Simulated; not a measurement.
Values are calculated unless marked as measured or tabulated.
Q: Isoelectronic series with 78 electrons, each ion in its NIST ground configuration. Level of theory: scalar-relativistic Kohn-Sham, LDA (Slater exchange, Perdew-Wang correlation), spin-unpolarised, spherical densities, finite nucleus; Fermi nuclear charge, rms radius of each element as measured or else 0.836 A^(1/3) + 0.57 fm (a radial shooting solver on a logarithmic mesh with Libxc functionals). Total energies (hartree) and mean radii <r> (bohr) (* marks an orbital that is empty in some or all of the ions):

ion        configuration  E (hartree)     6s*      5d
Pt     [Xe] 4f14 5d9 6s1  -18399.4165   2.905   1.701
Hg2+      [Xe] 4f14 5d10  -19606.1395   2.356   1.443
Pb4+      [Xe] 4f14 5d10  -20861.3177   2.010   1.260
Po6+      [Xe] 4f14 5d10  -22165.6788   1.778   1.134
Rn8+      [Xe] 4f14 5d10  -23520.0453   1.606   1.038
Ra10+     [Xe] 4f14 5d10  -24925.8943   1.471  0.9607
Th12+     [Xe] 4f14 5d10  -26384.1119   1.360  0.8966
Pu16+     [Xe] 4f14 5d10  -29463.4133   1.186  0.7949
Cm18+     [Xe] 4f14 5d10  -31088.3684   1.116  0.7534
Cf20+     [Xe] 4f14 5d10  -32771.4138   1.054  0.7166
Fm22+     [Xe] 4f14 5d10  -34514.9190  0.9992  0.6835
No24+     [Xe] 4f14 5d10  -36321.3846  0.9495  0.6537
Rf26+     [Xe] 4f14 5d10  -38192.3825  0.9043  0.6265

Estimate the row of U14+ ([Xe] 4f14 5d10).

A: E (hartree) -27896.0671; 6s* 1.266; 5d 0.8421.

Cost: 14 timed runs behind this took 0.13 to 3 s of wall time each (median 0.14 s), on one thread of Arm Neoverse V2. The hosts were shared with other jobs.
